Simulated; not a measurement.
Ligand-field states of trans-[CrCl2(acac)2]2- (C10H14Cl2CrO4²⁻) at its r2SCAN-D4/def2-SVP geometry (relaxed as a quintet).

```tsv
atom	x (Å)	y (Å)	z (Å)
Cr1	0.006	-0.003	-0.005
Cl2	-1.758	1.005	1.249
Cl3	1.771	-1.011	-1.259
O4	0.777	-0.728	1.659
C5	1.641	-0.155	2.421
C6	2.034	-0.964	3.636
C7	2.212	1.115	2.206
C8	1.900	1.937	1.106
C9	2.564	3.287	0.959
O10	1.071	1.649	0.164
H11	2.781	-0.453	4.267
H12	1.139	-1.187	4.251
H13	2.440	-1.946	3.324
H14	2.940	1.485	2.938
H15	3.266	3.509	1.780
H16	1.797	4.085	0.918
H17	3.111	3.340	-0.003
O18	-0.763	0.721	-1.671
C19	-1.636	0.152	-2.426
C20	-2.041	0.967	-3.633
C21	-2.211	-1.115	-2.207
C22	-1.895	-1.939	-1.108
C23	-2.566	-3.285	-0.956
O24	-1.057	-1.655	-0.174
H25	-2.785	0.453	-4.265
H26	-2.457	1.943	-3.312
H27	-1.150	1.204	-4.248
H28	-2.947	-1.481	-2.932
H29	-3.279	-3.502	-1.769
H30	-3.102	-3.335	0.013
H31	-1.804	-4.089	-0.923
```

CASSCF(4,5) on the Cr 3d shell in def2-SVP, averaged with equal weights over 5 quintets and 12 triplets and 6 singlets, then SC-NEVPT2; no spin–orbit coupling. The space holds no ligand orbitals and no second d shell, so covalent complexes are described poorly. NEVPT2 shifts the excited states by 0.0 to 4.1 eV; shifts past about 1.5 eV mark a space that is too small, and such energies aren't to be trusted.

Question: Estimate the states' energies above the lowest.

Answer: 
| state | CASSCF (eV) | NEVPT2 (eV) |
| --- | --- | --- |
| quintet 1 | 0.20 | 0.45 |
| quintet 2 | 1.74 | 1.34 |
| quintet 3 | 2.08 | 2.43 |
| quintet 4 | 3.26 | 3.41 |
| quintet 5 | 4.08 | 0.00 |
| triplet 1 | 0.00 | 0.09 |
| triplet 2 | 1.87 | 2.07 |
| triplet 3 | 1.98 | 2.21 |
| triplet 4 | 2.45 | 2.30 |
| triplet 5 | 2.56 | 2.35 |
| triplet 6 | 2.61 | 2.45 |
| triplet 7 | 2.78 | 2.84 |
| triplet 8 | 2.82 | 2.82 |
| triplet 9 | 3.05 | 3.03 |
| triplet 10 | 3.59 | 3.33 |
| triplet 11 | 3.74 | 3.48 |
| triplet 12 | 3.85 | 3.68 |
| singlet 1 | 2.42 | 2.18 |
| singlet 2 | 2.47 | 2.16 |
| singlet 3 | 2.50 | 2.47 |
| singlet 4 | 2.63 | 2.56 |
| singlet 5 | 2.77 | 2.79 |
| singlet 6 | 3.60 | 3.21 |
The lowest NEVPT2 state is a quintet. Run time 9.4 min (2 threads of AMD EPYC 7R13 on a shared host and a share (18 GiB) of an NVIDIA H100 80GB HBM3), peak host memory 3.1 GiB.
